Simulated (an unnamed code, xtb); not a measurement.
One start, two levels: C2H7OSi (intended: SMILES C[Si](C)O), positions of C3 and O4 exchanged.

```xyz
11

C      0.3934     1.1829    -1.1649
Si    -0.2935     0.4965     0.4682
C     -1.8823     0.2238     0.1241
O      0.5334    -1.1348     1.0151
H      0.2358     2.2510    -1.2563
H      1.4593     0.9926    -1.2454
H     -0.1039     0.7035    -2.0044
H      0.3514    -1.9157     0.2770
H      0.1419    -1.4870     1.9664
H      1.6088    -1.0222     1.1244
H     -2.4442    -0.2908     0.6956
```
Charge 0, spin multiplicity 2.

With GFN2-xTB in xtb 6.7.1 the first stationary point (minimum) lies 172.5 kcal/mol below the start; it ends as a unit of C2H5Si (bonded as CH3–SiH–CH, with one H on Si) + H2O held by a long Si2···O4 bond of 2.40 Å; point group C1.

Task: What does PBE0/def2-TZVP, unrestricted in the unnamed code give from the same start?

Result: A different structure: the first stationary point (minimum of the loosely bound pieces) lies 162.8 kcal/mol below the start; it ends as a complex of C2H5Si (bonded as CH3–Si–CH2, with no H on Si) + H2O (closest contact C3···H10 2.4 Å); point group C1.
Bonds (Å): C1–Si2 1.873, C1–H5 1.091, C1–H6 1.092, C1–H7 1.094, Si2–C3 1.710, C3–H9 1.088, C3–H11 1.083, O4–H8 0.960, O4–H10 0.970; angles (°): Si2–C1–H5 111.9, Si2–C1–H6 109.2, Si2–C1–H7 108.1, H5–C1–H6 109.2, H5–C1–H7 109.5, H6–C1–H7 108.9, C1–Si2–C3 123.2, Si2–C3–H9 120.9, Si2–C3–H11 122.8, H9–C3–H11 115.8, H8–O4–H10 105.2; closest contact between the pieces: C3···H10 2.38. Which piece holds the spin is not read from the run.
GFN2-xTB: This xTB method has no spin polarisation; the multiplicity only sets the occupations.
PBE0: Another start of this set ends 70.0 kcal/mol lower at this level (the intended structure, SMILES C[Si](C)O; C1).
PBE0: <S²> = 0.76.
PBE0: Distances between the pieces and their soft modes are only loosely converged. Bonds are judged by distance (1.2 times the sum of covalent radii, 1.32 for bridging hydrogen, 1.5 where pieces are held stiffly; atoms across a flat four-ring of two O, N, S or halogen bridges, and doubly bridged s-block atoms, are not joined).
